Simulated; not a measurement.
C2HAlCl2⁺, that is AlCl2(CCH) with one electron fewer. Charge 1, multiplicity 2. Geometry PBE0-D4/def2-SVP, that of the neutral singlet; atoms count from 1.

Cartesian coordinates in Å:
```
Al 0.1005 -1.1687 0.0222
Cl 1.9311 -2.0743 0.4420
Cl -1.5475 -2.3887 -0.3557
C -0.0608 0.7096 -0.0145
C -0.1655 1.9248 -0.0373
H -0.2578 2.9974 -0.0567
```

Question: Estimate the Mulliken populations from the PBE0/def2-TZVP orbitals of the program.

Answer: 
| atom | charge (e) | spin (α − β) |
| --- | --- | --- |
| Al1 | 0.67 | -0.05 |
| Cl2 | 0.02 | 0.21 |
| Cl3 | 0.02 | 0.21 |
| C4 | -0.15 | 0.26 |
| C5 | 0.17 | 0.38 |
| H6 | 0.27 | -0.01 |
Mulliken values depend strongly on the basis.

Question: Where does the spin sit?

Answer: Summed by element: Al -0.05, Cl 0.42, C 0.64, H -0.01, of 1 unpaired in all. Largest on single atoms: C5 0.38, C4 0.26, Cl3 0.21.

Question: And the Mayer bond orders between heavy atoms (over 0.3)?

Answer: Al1–Cl2 1.27 (2.08 Å); Al1–Cl3 1.27 (2.08 Å); Al1–C4 0.98 (1.89 Å); C4–C5 2.06 (1.22 Å).
